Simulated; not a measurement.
All-electron atom: At XLII in [Kr] 4d8. Method: scalar-relativistic Kohn-Sham, LDA (Slater exchange, Perdew-Wang correlation), spin-polarised, spherical densities, point nucleus; open shells are filled with parallel spins first (spin-orbit coupling, left out, can overturn this in heavy ions); computed with a radial shooting solver on a logarithmic mesh with Libxc functionals.

Radial electron density D(r) = 4 pi r^2 rho(r):

r (bohr)   D(r) (e/bohr)  spin D(r)
0.0009576          13.95  -0.000116
0.00108            16.49  -0.000136
0.001217           19.43  -0.000160
0.001373           22.83  -0.000187
0.001547           26.74  -0.000218
0.001745           31.19  -0.000253
0.001967           36.22  -0.000292
0.002218           41.86  -0.000335
0.002501           48.12  -0.000382
0.00282            54.96  -0.000432
0.003179           62.34  -0.000485
0.003585           70.16  -0.000539
0.004042           78.27  -0.000592
0.004557           86.46  -0.000641
0.005138           94.47  -0.000683
0.005793           102.0  -0.000712
0.006531           108.6  -0.000718
0.007364           114.0  -0.000687
0.008303           117.8  -0.000591
0.009362           119.8  -0.000383
0.01056            119.8  0.0000243
0.0119             118.0   0.000792
0.01342            114.9    0.00221
0.01513            111.1    0.00480
0.01706            107.8    0.00945
0.01923            106.3     0.0177
0.02169            107.5     0.0320
0.02445            112.5     0.0565
0.02757            121.2     0.0970
0.03108            132.8      0.162
0.03505            145.4      0.265
0.03951            156.2      0.418
0.04455            162.5      0.639
0.05023            162.4      0.942
0.05664            155.8       1.33
0.06386            145.0       1.79
0.072              134.2       2.27
0.08118            128.2       2.70
0.09153            129.7       2.95
0.1032             137.6       2.90
0.1164             146.5       2.47
0.1312             149.2       1.69
0.1479             140.0      0.774
0.1668             119.1     0.0953
0.188              93.06     0.0901
0.212              71.51       1.04
0.239              61.28       2.88
0.2695             61.94       5.07
0.3039             66.33       6.82
0.3426             65.96       7.43
0.3863             56.79       6.71
0.4356             41.11       5.05
0.4911             24.64       3.15
0.5537             12.06       1.61
0.6243             4.739      0.667
0.7039             1.467      0.218
0.7936            0.3495     0.0548
0.8948           0.06232     0.0103
1.009           0.008059    0.00141
1.138          0.0007281   0.000134

D(r) has 4 maxima, at r = 0.00998, 0.0471, 0.128, 0.321 bohr, and minima at 0.0195, 0.0845, 0.251 bohr, inside which lie 1.87, 11.03, 29.14 electrons.

The calculation behind this took 0.25 s of wall time on one thread (processor not recorded).
